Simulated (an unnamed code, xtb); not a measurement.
One start, two levels: Ti(OH)4 (intended: bonds 4 H–O, 4 O–Ti), every atom displaced at random, sigma 0.30 A.

```xyz
9

Ti    -0.1308     0.0863     0.3770
O     -0.0247     0.5198    -1.6660
H      0.1890     1.1863    -2.8957
O      0.5038     1.1959     1.0143
H     -0.2422     2.5470     1.5586
O     -1.3478    -0.8379     0.8629
H     -1.9024    -1.8216    -0.1142
O      0.9758    -1.4574     0.2244
H      1.9793    -1.4184     0.6387
```
Charge 0, spin multiplicity 3.

With GFN2-xTB in xtb the first stationary point (minimum) lies 7.53 eV below the start; it rearranges (lost O4–H5; formed Ti1–H5); point group C1.

Q: What does PBE0/def2-TZVP, unrestricted in the unnamed code give from the same start?

A: A different structure: the first stationary point (very flat minimum (lowest mode 7i cm⁻¹; its symmetry is not resolved)) lies 10.04 eV below the start; it ends as separated H3O4Ti + H (closest contact O4···H5 3.4 Å); point group C1.
Distances (Å): Ti1–O2 1.798, Ti1–O4 1.834, Ti1–O6 1.798, Ti1–O8 1.793, O2–H3 0.958, O6–H7 0.958, O8–H9 0.957; angles (°): O2–Ti1–O4 106.2, O2–Ti1–O6 113.0, O2–Ti1–O8 110.7, O4–Ti1–O6 106.2, O4–Ti1–O8 109.7, O6–Ti1–O8 110.7, Ti1–O2–H3 132.4, Ti1–O6–H7 132.5, Ti1–O8–H9 134.4; closest contact between the pieces: O4···H5 3.43. The multiplicity was held at 3; other spin states were not compared, and one may lie lower.
GFN2-xTB: This xTB method has no spin polarisation; the multiplicity only sets the occupations.
PBE0: Another start of this set ends 1.70 eV lower at this level (the intended structure, bonds 4 H–O, 4 O–Ti; C1).
PBE0: <S²> = 2.01.
PBE0: Which piece holds the spin is not read from the run.
PBE0: Distances between the pieces and their soft modes are only loosely converged. Bonds are judged by distance (1.2 times the sum of covalent radii, 1.32 for bridging hydrogen, 1.5 where pieces are held stiffly; atoms across a flat four-ring of two O, N, S or halogen bridges, and doubly bridged s-block atoms, are not joined).
